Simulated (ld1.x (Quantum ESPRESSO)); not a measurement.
Logarithmic derivatives: U, TM

| Quantity | Value |
| --- | --- |
| Element | U |
| Generator | ld1.x (Quantum ESPRESSO) 7.5 |
| Type | norm-conserving Troullier–Martins (Kleinman–Bylander form) |
| Functional | PBE |
| Relativity | scalar-relativistic |
| Frozen core | [Rn] |
| Valence charge | 6 |
| Reference configuration | 5f3 6d2 7s1 7p0 |
| Partial waves | 7s (bound): rc 2.70 bohr; 7p (bound, empty): rc 4.10 bohr; 6d (bound): rc 3.15 bohr; 5f (bound): rc 1.65 bohr |
| Local potential | the f channel |
| Core correction | none |

The phase is arctan(r·u′/u) with u = r·R(r), unwrapped; energies in Ry, scanned from -2 to 5 Ry. A pole is an energy at which the radial function vanishes at the test radius. The pseudo phase is shifted by a multiple of π to meet the all-electron one at the reference energy, and phase errors are pseudo minus all-electron; the curves can meet again beyond the range given. Levels narrower than the energy grid can be missing from the lists of poles. Where the grid stepped over a known ghost or core level, its pole and its step of π were put in at the level’s energy. n/a: not evaluated, since a narrow level or a reset projector energy made the automatic matching unsafe.

Q: For each channel, where are the poles, and over which energies does the pseudopotential scatter like the atom?

A:

```tsv
channel	radius (bohr)	reference energy (Ry)	poles, all-electron	poles, pseudo	unbroken range about the reference energy with phases within 0.05 rad	phase error 1 Ry above the reference energy (rad)
s	4.47	-0.29	0.23, 3.27	0.22, 2.21	below 0.8	-0.030
p	4.47	-0.08	-1.64, 1.00, 4.37	0.91, 3.38	n/a	n/a
d	4.47	-0.14	0.07, 2.33	-0.91, 0.07, 2.36	-0.9 to 0.9	+0.038
f	4.47	-0.19	-0.17, 1.65, 4.41	-0.17, 1.65, 4.47	below 2.7	+0.007
```

Note: ghost states, extra bound levels that the all-electron valence spectrum of the same l lacks: s at -244.1 eV, p at -223.4 eV, s at -63.8 eV, p at -17.0 eV, d at -12.3 eV. A true bound ghost makes a file unfit for plane-wave use.

Phases in the d channel:

```csv
E (Ry),all-electron,pseudo
-2.00,1.409,4.550
-1.52,1.383,4.524
-1.04,1.336,4.477
-0.56,1.206,1.208
-0.08,-1.270,-1.270
0.40,-1.797,-1.794
0.88,-2.455,-2.411
1.36,-4.360,-4.338
1.84,-4.619,-4.612
2.32,-4.712,-4.706
2.80,-4.780,-4.774
3.28,-4.874,-4.861
3.76,-5.193,-5.125
4.24,-7.348,-7.252
4.72,-7.700,-7.689
```

The phases are scanned on a grid, which can step over a narrow ghost, so a range of agreement may be shorter than given.

The run behind this took 4.1 s on one thread (processor not recorded).
